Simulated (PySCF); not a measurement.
Species: C₄H₁₁NSi.
Geometry (PBE0-D3(BJ)/def2-SVP, Å), atoms numbered from 1 in this order:
```
atom  x, y, z in Å
C1     0.662    1.504    1.216
N2     0.544    0.485    0.198
Si3    1.862    0.204   -0.910
C4    -0.797    0.239   -0.228
C5    -1.715   -0.525    0.685
C6    -1.215   -1.157   -0.580
H7     1.705    1.586    1.559
H8     0.042    1.246    2.092
H9     0.343    2.508    0.870
H10    1.975    1.213   -2.020
H11    3.127    0.258   -0.118
H12    1.692   -1.137   -1.542
H13   -1.275    1.043   -0.811
H14   -2.762   -0.218    0.746
H15   -1.281   -0.884    1.622
H16   -1.908   -1.292   -1.415
H17   -0.460   -1.941   -0.481
```

Level: CAM-B3LYP/def2-SVPD in PySCF, non-relativistic, on one gas-phase PBE0-D3(BJ)/def2-SVP geometry that isn't relaxed in the solvent. The solvent is an IEF-PCM continuum (Bondi radii, 1.10 Å for H, scaled by 1.2), and excitations are vertical TDDFT with non-equilibrium linear response and a frozen core. The model holds no explicit solvent molecules, cavitation or dispersion.

Gas-phase singlets (H = HOMO, L = LUMO):

```csv
state,E (eV),λ (nm),f,leading configuration
S1,6.095,203,0.016,H→L 63%
S2,6.600,188,0.016,H→L+2 36%
S3,6.844,181,0.017,H→L+2 30%
S4,7.016,177,0.034,H→L+4 72%
S5,7.256,171,0.024,H→L+5 72%
```

Q: How does the list change in dichloromethane (ε = 8.93)?

A: 
```csv
state,E (eV),λ (nm),f,leading configuration,change by rank (eV)
S1,6.087,204,0.016,H→L 50%,-0.008
S2,6.576,189,0.026,H→L 34%,-0.024
S3,6.798,182,0.017,H→L+2 40%,-0.046
S4,7.034,176,0.051,H→L+4 80%,+0.018
S5,7.232,171,0.028,H→L+5 72%,-0.024
```

Q: How does the list change in dimethylsulfoxide (ε = 46.83)?

A: 
```
state  E (eV)  λ (nm)      f  leading configuration  change by rank (eV)
   S1   6.089     204  0.016                H→L 48%               -0.006
   S2   6.575     189  0.027                H→L 36%               -0.025
   S3   6.796     182  0.017              H→L+2 42%               -0.048
   S4   7.040     176  0.053              H→L+4 79%               +0.024
   S5   7.232     171  0.027              H→L+5 71%               -0.024
```

Q: How do the frontier levels move from gas to dimethylsulfoxide?

A: 
| orbital | gas (eV) | solvent (eV) | change (eV) | Löwdin shares, gas | Löwdin shares, solvent |
| --- | --- | --- | --- | --- | --- |
| LUMO+2 | 1.82 | 1.95 | +0.13 | Si3 17 %, C5 12 %, H15 11 %, H8 10 % | Si3 16 %, C5 14 %, H15 11 %, H8 10 % |
| LUMO+1 | 1.63 | 1.67 | +0.04 | Si3 41 %, H10 14 %, H12 11 %, H11 11 % | Si3 39 %, H10 15 %, H11 11 %, H12 11 % |
| LUMO | 1.31 | 1.39 | +0.08 | Si3 32 %, C1 12 %, H11 6 %, H7 5 % | Si3 40 %, C1 9 %, H11 7 %, H12 7 % |
| HOMO | -7.83 | -7.75 | +0.08 | N2 51 %, C1 8 %, C4 8 %, Si3 7 % | N2 51 %, C1 8 %, C4 8 %, Si3 7 % |
| HOMO-1 | -9.63 | -9.50 | +0.13 | C4 31 %, C6 20 %, C5 17 %, N2 10 % | C4 32 %, C6 20 %, C5 17 %, N2 10 % |
| HOMO-2 | -10.14 | -10.03 | +0.11 | C6 28 %, C5 28 %, C4 11 %, Si3 6 % | C5 29 %, C6 29 %, C4 11 %, N2 5 % |
| HOMO-3 | -10.90 | -10.87 | +0.03 | Si3 36 %, H12 24 %, H11 19 %, C1 5 % | Si3 34 %, H12 25 %, H11 17 %, C1 6 % |

The HOMO–LUMO gap goes from 9.13 to 9.14 eV.

Timing: 3 timed runs behind this (TDDFT CAM-B3LYP/def2-SVPD; inputs of 17 atoms) needed 31 to 38 s of wall time each, on one thread (processor not recorded).
